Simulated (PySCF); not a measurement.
Unrelated species, one level of theory. Method: TDDFT wB97X-D/def2-SVPD, vertical, gas phase, core orbitals frozen in the response (PySCF). Geometries: GFN2-xTB; one conformer of each isolated species. Triplets are in the Tamm–Dancoff approximation. Ions are computed without counter-ions or solvent.

Problem. Rank by computed HOMO energy, lowest first.
A. `O=C(CC(=O)C)C`
B. `OCC(Cl)(Cl)Cl`
C. `C=CC(C=C)=NN`
D. `C(N)(=O)C#N`
E. `C[C@H](F)[SiH2][SiH2][SiH3]`
F. `CC[C@H](C)[PH2+]C`
G. `P#Cc1ccsc1`
H. `C1[C@H](C=CCO1)O`

Solution. F (-15.67 eV), D (-10.88 eV), B (-10.75 eV), E (-9.95 eV), A (-9.40 eV), H (-9.16 eV), G (-8.32 eV), C (-7.87 eV).

| SMILES | HOMO (eV) | first f ≥ 0.01 (nm) | T1 (eV) | f (S1) | LUMO (eV) | S1 mainly |
| --- | --- | --- | --- | --- | --- | --- |
| CC[C@H](C)[PH2+]C | -15.67 | 134 | 8.47 | 0.006 | -2.47 | H→L (74%) |
| N#CC(N)=O | -10.88 | 184 | 4.66 | 0.000 | -0.03 | H→L (97%) |
| OCC(Cl)(Cl)Cl | -10.75 | 167 | 6.02 | 0.000 | 0.82 | H-1→L (75%) |
| C[C@H](F)[SiH2][SiH2][SiH3] | -9.95 | 182 | 5.93 | 0.068 | 1.05 | H→L (76%) |
| CC(=O)CC(C)=O | -9.40 | 176 | 3.76 | 0.007 | 0.43 | H→L (82%) |
| O[C@H]1C=CCOC1 | -9.16 | 195 | 4.54 | 0.021 | 1.80 | H→L (80%) |
| P#Cc1ccsc1 | -8.32 | 301 | 2.69 | 0.000 | -0.21 | H→L+1 (77%) |
| C=CC(C=C)=NN | -7.87 | 266 | 2.92 | 0.163 | 0.69 | H→L (85%) |

H and L stand for HOMO and LUMO.

- `CC[C@H](C)[PH2+]C`: Löwdin shares by element: HOMO carbon 49% or more, hydrogen 11% or more (atoms not listed hold the other 39%); LUMO phosphorus 29%, hydrogen 20% or more, carbon 16% or more (atoms not listed hold the other 36%).
- `N#CC(N)=O`: Löwdin shares by element: HOMO oxygen 72%, carbon 17%, nitrogen 5% or more; LUMO carbon 43%, nitrogen 22% or more, oxygen 21%.
- `OCC(Cl)(Cl)Cl`: Löwdin shares by element: HOMO oxygen 43%, chlorine 30% or more, carbon 10% or more (atoms not listed hold the other 17%); LUMO chlorine 74%, carbon 24% or more.
- `C[C@H](F)[SiH2][SiH2][SiH3]`: Löwdin shares by element: HOMO silicon 39% or more, carbon 24% or more, fluorine 11% (atoms not listed hold the other 26%); LUMO silicon 66%, hydrogen 9% or more (atoms not listed hold the other 26%).
- `CC(=O)CC(C)=O`: Löwdin shares by element: HOMO oxygen 60%, carbon 20% or more (atoms not listed hold the other 20%); LUMO carbon 39% or more, oxygen 37% (atoms not listed hold the other 24%).
- `O[C@H]1C=CCOC1`: Löwdin shares by element: HOMO oxygen 43%, carbon 24% or more (atoms not listed hold the other 33%); LUMO carbon 67% or more, oxygen 6% or more (atoms not listed hold the other 26%).
- `P#Cc1ccsc1`: Löwdin shares by element: HOMO carbon 48% or more, phosphorus 28% (atoms not listed hold the other 24%); LUMO carbon 40% or more, phosphorus 33%, sulfur 12%.
- `C=CC(C=C)=NN`: Löwdin shares by element: HOMO nitrogen 44%, carbon 30% or more (atoms not listed hold the other 26%); LUMO carbon 39% or more, nitrogen 24% or more (atoms not listed hold the other 37%).

Run times: 8 timed runs behind this (TDDFT wB97X-D/def2-SVPD; inputs of 7 to 20 atoms) took 9.5 to 86 s of wall time each (median 44 s), on one thread of Arm Neoverse N1 or Arm Neoverse V1 (where recorded). Some hosts were shared with other jobs.
